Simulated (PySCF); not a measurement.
Species: C₉H₇N.
Geometry (PBE0-D3(BJ)/def2-SVP, Å), atoms numbered from 1 in this order:
```
atom  x, y, z in Å
C1     3.2233    3.9493    2.1960
C2     2.8361    2.8841    1.7541
C3     2.4015    1.6832    1.2548
C4     2.0168    0.6170    0.8109
C5     1.5551   -0.6599    0.2739
N6     0.1491   -0.6865   -0.0505
C7    -0.3942   -0.2819   -1.2418
C8    -1.7650   -0.3594   -1.1350
C9    -2.0593   -0.8180    0.1785
C10   -0.8571   -1.0032    0.8242
H11    3.5633    4.8907    2.5871
H12    1.7651   -1.4629    0.9995
H13    2.1317   -0.9067   -0.6329
H14    0.2420    0.0287   -2.0682
H15   -2.4796   -0.1211   -1.9205
H16   -3.0446   -1.0023    0.6024
H17   -0.6325   -1.3352    1.8359
```

Computed with PySCF at CAM-B3LYP/def2-SVPD, non-relativistic, on one gas-phase PBE0-D3(BJ)/def2-SVP geometry that isn't relaxed in the solvent. The solvent is an IEF-PCM continuum (van der Waals radii × 1.2), and excitations are vertical TDDFT with non-equilibrium linear response and a frozen core. Specific hydrogen bonds and non-electrostatic terms are outside this model.

```csv
run,E − E(gas) (kJ/mol),HOMO (eV),HOMO–LUMO gap (eV),dipole (D),lowest singlet (eV),static polarisability (au)
gas,0.00,-7.52,7.63,1.60,4.60,115.7
P,-20.43,-7.55,7.68,2.09,4.62,143.1
Q,-29.23,-7.59,7.71,2.34,4.63,155.6
```

**Question.** The runs were made in acetonitrile and chloroform. Which run belongs to which solvent?

**Answer.** P = chloroform, Q = acetonitrile. The dielectric constants are 4.711 (chloroform), 35.69 (acetonitrile), and the energy falls further as ε rises. The optical constants n² used for the excitations are 2.09, 1.81 in the same order. In this model the ground state sees the solvent through ε alone.

**Question.** How constant is the ratio of the lowering to (ε − 1)/(2ε + 1)?

**Answer.** 
| solvent | (ε − 1)/(2ε + 1) | E − E(gas) (kJ/mol) | ratio (kJ/mol) | polarisation term (kJ/mol) |
| --- | --- | --- | --- | --- |
| chloroform | 0.356 | -20.43 | -57.4 | -23.06 |
| acetonitrile | 0.479 | -29.23 | -61.0 | -34.74 |

The ratio changes by +6.3 % in size from chloroform to acetonitrile. The polarisation term is half the interaction of the solute with the induced surface charges.

Cost: 3 timed runs behind this (TDDFT CAM-B3LYP/def2-SVPD; inputs of 17 atoms) took 45 to 55 s of wall time each, on one thread (processor not recorded).
